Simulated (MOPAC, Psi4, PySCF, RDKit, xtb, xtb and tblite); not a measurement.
Conformational energy of SMILES CCc1ccccc1OC (C9H12O), singlet. Scanned: dihedral C1–C2–C3–C4; all other coordinates were relaxed at GFN2-xTB. Points at φ and −φ are mirror images.

Geometry of the scan point at 45° (Å):
```
22

C      1.6498    -2.0878    -0.0541
C      1.3854    -1.0041     0.9888
C      0.7685     0.2445     0.4146
C     -0.2802     0.1883    -0.4874
C     -0.8421     1.3373    -1.0192
C     -0.3477     2.5707    -0.6460
C      0.6976     2.6571     0.2585
C      1.2591     1.5049     0.7940
O      2.2884     1.5083     1.6964
C      2.8313     2.7403     2.0967
H      2.1958    -2.9122     0.3994
H      0.7238    -2.4825    -0.4635
H      2.2448    -1.6884    -0.8724
H      2.3232    -0.7325     1.4730
H      0.7201    -1.4045     1.7604
H     -0.6748    -0.7734    -0.7777
H     -1.6597     1.2658    -1.7205
H     -0.7722     3.4765    -1.0532
H      1.0663     3.6315     0.5384
H      2.0873     3.3650     2.6023
H      3.6283     2.4956     2.7978
H      3.2536     3.2913     1.2497
```

- GFN2-xTB (xtb and tblite)
- MMFF94 // GFN2-xTB (RDKit)
- PBE/def2-SVP // GFN2-xTB (Psi4)
- PBE-D3(BJ)/def2-SVP // GFN2-xTB (Psi4)
- UFF // GFN2-xTB (RDKit)
- PM6, restricted, heats of formation // GFN2-xTB (MOPAC)
- PM7, restricted, heats of formation // GFN2-xTB (MOPAC)
- GFN1-xTB // GFN2-xTB (xtb)
- RKS-B3LYP/6-31G* = restricted B3LYP/6-31G*, spherical d, density fitting // GFN2-xTB run with PySCF
- RKS-B3LYP/LANL2DZ = restricted B3LYP/LANL2DZ, density fitting // GFN2-xTB (PySCF 2.14.0)
- RKS-LDA (SVWN5)/6-31G* = PySCF with restricted LDA (SVWN5)/6-31G*, spherical d, density fitting // GFN2-xTB
- RKS-B3LYP/6-311+G** = restricted B3LYP/6-311+G**, spherical d, density fitting // GFN2-xTB (PySCF)

Least-squares fit of E(φ) = a0 + Σ (a_n cos nφ + b_n sin nφ), n = 1 to 4, to the 24 scan points, in kcal/mol above the lowest point of each profile (levels whose profile four harmonics don't fit are not listed):

```json
[
 {"method": "GFN2-xTB", "a0": "1.41", "a1": "-1.17", "b1": "0.00", "a2": "1.39", "b2": "0.00", "a3": "-0.60", "b3": "0.00", "a4": "-0.11", "b4": "0.00", "rms of fit": "0.06"},
 {"method": "MMFF94", "a0": "1.73", "a1": "-1.07", "b1": "0.00", "a2": "1.38", "b2": "0.00", "a3": "-0.39", "b3": "0.00", "a4": "-0.40", "b4": "0.00", "rms of fit": "0.06"},
 {"method": "PBE/def2-SVP", "a0": "1.60", "a1": "-1.47", "b1": "0.00", "a2": "1.34", "b2": "0.00", "a3": "-0.99", "b3": "0.00", "a4": "-0.18", "b4": "0.00", "rms of fit": "0.05"},
 {"method": "PBE-D3(BJ)/def2-SVP", "a0": "1.67", "a1": "-1.39", "b1": "0.00", "a2": "1.36", "b2": "0.00", "a3": "-1.02", "b3": "0.00", "a4": "-0.19", "b4": "0.00", "rms of fit": "0.06"},
 {"method": "UFF", "a0": "3.40", "a1": "-1.03", "b1": "0.00", "a2": "3.08", "b2": "0.00", "a3": "-0.49", "b3": "0.00", "a4": "-0.50", "b4": "0.00", "rms of fit": "0.13"},
 {"method": "PM6", "a0": "0.78", "a1": "-1.09", "b1": "0.00", "a2": "0.90", "b2": "0.00", "a3": "-0.34", "b3": "0.00", "a4": "0.07", "b4": "0.00", "rms of fit": "0.05"},
 {"method": "PM7", "a0": "1.08", "a1": "-1.10", "b1": "0.00", "a2": "1.07", "b2": "0.00", "a3": "-0.45", "b3": "0.00", "a4": "-0.09", "b4": "0.00", "rms of fit": "0.07"},
 {"method": "GFN1-xTB", "a0": "1.35", "a1": "-0.72", "b1": "0.00", "a2": "1.16", "b2": "0.00", "a3": "-0.45", "b3": "0.00", "a4": "-0.18", "b4": "0.00", "rms of fit": "0.11"},
 {"method": "RKS-B3LYP/6-31G*", "a0": "1.73", "a1": "-1.50", "b1": "0.00", "a2": "1.54", "b2": "0.00", "a3": "-0.98", "b3": "0.00", "a4": "-0.13", "b4": "0.00", "rms of fit": "0.05"},
 {"method": "RKS-B3LYP/LANL2DZ", "a0": "1.64", "a1": "-1.77", "b1": "0.00", "a2": "1.58", "b2": "0.00", "a3": "-1.03", "b3": "0.00", "a4": "-0.03", "b4": "0.00", "rms of fit": "0.06"},
 {"method": "RKS-LDA (SVWN5)/6-31G*", "a0": "1.45", "a1": "-1.38", "b1": "0.00", "a2": "1.15", "b2": "0.00", "a3": "-1.08", "b3": "0.00", "a4": "-0.04", "b4": "0.00", "rms of fit": "0.07"},
 {"method": "RKS-B3LYP/6-311+G**", "a0": "1.66", "a1": "-1.61", "b1": "0.00", "a2": "1.55", "b2": "0.00", "a3": "-0.97", "b3": "0.00", "a4": "-0.11", "b4": "0.00", "rms of fit": "0.04"}
]
```
